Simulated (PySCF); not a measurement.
## A ladder of Hamiltonians for Bh(101+) (bohrium, charge +101)

Occupied: 1s1/2, 2s1/2, 2p1/2. Hartree-Fock calculated with PySCF 2.14 in an even-tempered Gaussian basis (15 s from 38 bohr⁻², ratio 2.7; 14 p from 46 bohr⁻², ratio 2.7), Gaussian nucleus throughout. NR is non-relativistic, sf-X2C the spin-free one-electron X2C Hamiltonian, X2C adds the bare one-electron spin-orbit term, X2C-SNSO screens it by Boettger's factors, DC is four-component Dirac-Coulomb, and the Gaunt and Breit terms are added at first order (total energies over the DC spinors, levels after relaxing the spinors in that mean field). QED terms are absent. Levels marked empty are virtual spinors of this ion.

```json
{"level (eV)": "1s1/2", "X2C": "-184284.7", "X2C-SNSO": "-184296.3"}
{"level (eV)": "2s1/2", "X2C": "-46729.2", "X2C-SNSO": "-46732.6"}
{"level (eV)": "2p1/2", "X2C": "-46401.5", "X2C-SNSO": "-46205.2"}
{"level (eV)": "2p3/2 (empty)", "X2C": "-36799.7", "X2C-SNSO": "-36835.6"}
{"level (eV)": "3s1/2 (empty)", "X2C": "-19160.2", "X2C-SNSO": "-19160.9"}
```

Task: Where do the four-component calculations put these levels?

Result: 1s1/2: DC -184587.3, DC+Gaunt -183831.2, DC+Breit -183854.2; 2s1/2: DC -46785.7, DC+Gaunt -46694.4, DC+Breit -46702.9; 2p1/2: DC -46288.7, DC+Gaunt -46105.1, DC+Breit -46120.0; 2p3/2 (empty): DC -36848.5, DC+Gaunt -36781.6, DC+Breit -36797.2; 3s1/2 (empty): DC -19174.8, DC+Gaunt -19149.9, DC+Breit -19153.6 (eV).

| Hamiltonian | E (hartree) | E − E(DC) (hartree) | CPU seconds |
| --- | --- | --- | --- |
| X2C | -20899.6111 | 9.0267 | 0.14 |
| X2C-SNSO | -20885.0286 | 23.6092 | 0.14 |
| DC | -20908.6377 | 0.0000 | 6.8 |
| DC+Gaunt | -20869.9003 | 38.7374 | 11 |
| DC+Breit | -20871.6652 | 36.9725 | 36 |

Weight of the small component: 1s1/2 0.184, 2s1/2 0.0465, 2p1/2 0.0467, 2p3/2 0.0371, 3s1/2 0.0190.

Koopmans' value for the highest occupied level at DC+Breit: 46120.0 eV, against an ionisation energy of 46100 ± 500 eV (theoretical estimate listed by NIST; NIST Atomic Spectra Database, ionization energies); the former lacks relaxation, correlation, QED and recoil.

The whole ladder took 56 s of wall time on 1 thread of AMD EPYC 9R45 96-Core Processor (shared host), launched as `OMP_NUM_THREADS=1 python relrun2.py TASK.json OUT` (a driver that calls PySCF for each Hamiltonian).
